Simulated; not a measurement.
Input:

```yaml
crystal:
  periodic: [false, false, false]
  atoms:
    - { symbol: Al, position_ang: [0.054907, -0.400636, 0.054759] }
    - { symbol: C, position_ang: [0.287082, -0.088265, 2.182823] }
    - { symbol: H, position_ang: [-0.166682, -0.64136, 3.018257] }
    - { symbol: H, position_ang: [1.372323, -0.157983, 2.334318] }
    - { symbol: C, position_ang: [-0.183443, 1.37134, 2.275308] }
    - { symbol: H, position_ang: [0.050866, 1.805332, 3.25628] }
    - { symbol: H, position_ang: [0.297502, 2.010021, 1.522569] }
    - { symbol: H, position_ang: [-1.265166, 1.456866, 2.128117] }
    - { symbol: C, position_ang: [1.831622, -0.290694, -0.763659] }
    - { symbol: H, position_ang: [1.817617, -0.58384, -1.819943] }
    - { symbol: H, position_ang: [2.229855, 0.731041, -0.720118] }
    - { symbol: H, position_ang: [2.548852, -0.941985, -0.250874] }
    - { symbol: C, position_ang: [-1.664576, 0.284024, -0.589541] }
    - { symbol: H, position_ang: [-2.485064, -0.003839, 0.078306] }
    - { symbol: H, position_ang: [-1.666609, 1.379078, -0.655345] }
    - { symbol: H, position_ang: [-1.908804, -0.09712, -1.587925] }
    - { symbol: H, position_ang: [-0.229647, -2.042263, 0.655835] }
    - { symbol: H, position_ang: [-0.077734, -1.343519, 1.425034] }
basis:
  gaussian: { orbitals: "6-31G*" }
hamiltonian:
  xc: pbe0
  dispersion: d4
md:
  timestep: 0.5
  n_steps: 200
  ensemble: nve
  temperature: 100.0
  initial_velocities: maxwell_boltzmann
  seed: 7911
```

Run as:

```bash
$ dft run input.yaml --threads 2 --pin off --max-ram 3072MiB --backend cpu --events-out ev --progress --plain --runs-dir out
```

Hardware: 2 threads of Arm Neoverse V2, on a shared host.

Q: Roughly how long does this run take, and how much memory?

A: 9.3 min, with a peak of 0.26 GiB, for 201 ionic steps.
